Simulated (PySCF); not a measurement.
Isomers of C4H9FGe.

All values: B3LYP/def2-SVPD (PySCF) at PBE0-D3(BJ)/def2-SVP geometries, gas phase, one conformer each. Core orbitals are frozen in the response; Δα² is half the sum of the squared differences of the principal polarisabilities. The calculation is non-relativistic, for germanium too.

**Question.** Rank by mean static polarisability, lowest first.
A. `[CH2:1]=[CH:2][C@H:3]([GeH3:4])[CH2:5][F:6]` with C1–C2–C3–Ge4 -110°, C2–C3–C5–F6 169°
B. `[F:1][C@H:2]1[CH2:3][CH2:4][GeH2:5][CH2:6]1` with F1–C2–C3–C4 65°, C2–C3–C4–Ge5 35°, C3–C4–Ge5–C6 -10°, C4–Ge5–C6–C2 -16°
C. `[CH3:1][C@@H:2]1[GeH2:3][CH2:4][C@@H:5]1[F:6]` with C1–C2–Ge3–C4 -142°, C2–Ge3–C4–C5 20°, Ge3–C4–C5–F6 88°, C1–C2–C5–C4 155°

**Answer.** B (11.51 Å³), C (11.83 Å³), A (12.59 Å³).

**Question.** Rank by polarisability anisotropy Δα, highest first.
A. `[CH3:1][C@@H:2]1[GeH2:3][CH2:4][C@@H:5]1[F:6]` with C1–C2–Ge3–C4 -142°, C2–Ge3–C4–C5 20°, Ge3–C4–C5–F6 88°, C1–C2–C5–C4 155°
B. `[CH2:1]=[CH:2][C@H:3]([GeH3:4])[CH2:5][F:6]` with C1–C2–C3–Ge4 -110°, C2–C3–C5–F6 169°
C. `[F:1][C@H:2]1[CH2:3][CH2:4][GeH2:5][CH2:6]1` with F1–C2–C3–C4 65°, C2–C3–C4–Ge5 35°, C3–C4–Ge5–C6 -10°, C4–Ge5–C6–C2 -16°

**Answer.** B (4.06 Å³), A (2.48 Å³), C (2.24 Å³).

**Question.** Rank by dipole moment, lowest first.
A. `[CH3:1][C@@H:2]1[GeH2:3][CH2:4][C@@H:5]1[F:6]` with C1–C2–Ge3–C4 -142°, C2–Ge3–C4–C5 20°, Ge3–C4–C5–F6 88°, C1–C2–C5–C4 155°
B. `[CH3:1][Ge@H:2]1[CH2:3][C@@H:4]([F:5])[CH2:6]1` with C1–Ge2–C3–C4 92°, Ge2–C3–C4–F5 -89°, C3–C4–C6–Ge2 -25°, C1–Ge2–C6–C4 -92°
C. `[CH2:1]=[CH:2][C@H:3]([GeH3:4])[CH2:5][F:6]` with C1–C2–C3–Ge4 -110°, C2–C3–C5–F6 169°

**Answer.** B (1.40 D), C (1.64 D), A (1.79 D).

All values together:

```json
{"SMILES": "C[C@@H]1[GeH2][CH2][C@@H]1F", "μ (D)": "1.79", "HOMO (eV)": "-7.49", "LUMO (eV)": "-0.12", "α (Å³)": "11.83", "Δα (Å³)": "2.48", "ΔSCF removal energy (eV)": "–"}
{"SMILES": "[CH3][Ge@H]1[CH2][C@@H](F)[CH2]1", "μ (D)": "1.40", "HOMO (eV)": "-7.62", "LUMO (eV)": "0.29", "α (Å³)": "11.69", "Δα (Å³)": "2.54", "ΔSCF removal energy (eV)": "–"}
{"SMILES": "F[C@H]1C[CH2][GeH2][CH2]1", "μ (D)": "1.79", "HOMO (eV)": "-7.86", "LUMO (eV)": "0.13", "α (Å³)": "11.51", "Δα (Å³)": "2.24", "ΔSCF removal energy (eV)": "–"}
{"SMILES": "C=C[C@H]([GeH3])CF", "μ (D)": "1.64", "HOMO (eV)": "-7.16", "LUMO (eV)": "-0.56", "α (Å³)": "12.59", "Δα (Å³)": "4.06", "ΔSCF removal energy (eV)": "9.25"}
```

Conformers: `[CH3:1][C@@H:2]1[GeH2:3][CH2:4][C@@H:5]1[F:6]` with C1–C2–Ge3–C4 -142°, C2–Ge3–C4–C5 20°, Ge3–C4–C5–F6 88°, C1–C2–C5–C4 155°; `[CH3:1][Ge@H:2]1[CH2:3][C@@H:4]([F:5])[CH2:6]1` with C1–Ge2–C3–C4 92°, Ge2–C3–C4–F5 -89°, C3–C4–C6–Ge2 -25°, C1–Ge2–C6–C4 -92°; `[F:1][C@H:2]1[CH2:3][CH2:4][GeH2:5][CH2:6]1` with F1–C2–C3–C4 65°, C2–C3–C4–Ge5 35°, C3–C4–Ge5–C6 -10°, C4–Ge5–C6–C2 -16°; `[CH2:1]=[CH:2][C@H:3]([GeH3:4])[CH2:5][F:6]` with C1–C2–C3–Ge4 -110°, C2–C3–C5–F6 169°.

A dash marks a removal energy that wasn't run or isn't settled.

Cost: 4 timed runs behind this (TDDFT B3LYP/def2-SVPD; inputs of 15 atoms) took 52 to 88 s of wall time each, on one thread of Intel Xeon Platinum 8488C (where recorded). Some hosts were shared, so the times are rough.
